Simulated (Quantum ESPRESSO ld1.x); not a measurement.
Species: Rn4+. Configuration: [Xe] 4f14 5d9 6s2 6p2 7s1 (not the ground configuration). Calculated with ld1.x of Quantum ESPRESSO 7.5: scalar-relativistic Kohn-Sham, LDA (Slater exchange, Perdew-Zunger correlation), spin-polarised, spherical densities, point nucleus; open shells are filled with parallel spins first.

Unscreened Slater integrals over Kohn-Sham orbitals (eV). They are taken over the spin-up orbitals. Empty in this configuration: 6d.

| integral | value |
|---|---|
| F0(7s,7s) | 7.2459 |
| F0(7s,6p) | 8.5243 |
| G1(7s,6p) | 1.0346 |
| F0(7s,6s) | 8.7908 |
| G0(7s,6s) | 0.53349 |
| F0(7s,5d) | 9.3412 |
| G2(7s,5d) | 0.54222 |
| F0(7s,6d) | 7.9320 |
| G2(7s,6d) | 2.6916 |
| F0(6p,6p) | 12.188 |
| F2(6p,6p) | 6.7271 |
| F0(6p,6s) | 13.119 |
| G1(6p,6s) | 8.3696 |
| F0(6p,5d) | 14.687 |
| F2(6p,5d) | 5.1606 |
| G1(6p,5d) | 1.7394 |
| G3(6p,5d) | 1.6187 |
| F0(6p,6d) | 10.239 |
| F2(6p,6d) | 5.1182 |
| G1(6p,6d) | 5.5238 |
| G3(6p,6d) | 3.5455 |
| F0(6s,6s) | 14.437 |
| F0(6s,5d) | 16.862 |
| G2(6s,5d) | 3.2568 |
| F0(6s,6d) | 10.678 |
| G2(6s,6d) | 2.8723 |
| F0(5d,5d) | 23.327 |
| F2(5d,5d) | 12.368 |
| F4(5d,5d) | 8.3750 |
| F0(5d,6d) | 11.475 |
| F2(5d,6d) | 2.9805 |
| F4(5d,6d) | 1.3750 |
| G0(5d,6d) | 0.62266 |
| G2(5d,6d) | 0.82277 |
| G4(5d,6d) | 0.70243 |
| F0(6d,6d) | 9.1415 |
| F2(6d,6d) | 5.0040 |
| F4(6d,6d) | 3.4287 |

Derived for the open shells (J is the average intra-shell exchange parameter used in DFT+U). 5d: Racah B = F2/49 - 5 F4/441 = 0.1575 eV, C = 35 F4/441 = 0.6647 eV, C/B = 4.22, F4/F2 = 0.677, J = (F2 + F4)/14 = 1.482 eV. 6p: J = F2/5 = 1.345 eV.

The run behind this needed 1.1 s (wall time) on one thread of Intel Xeon at 2.6 GHz. The host was shared with other jobs.
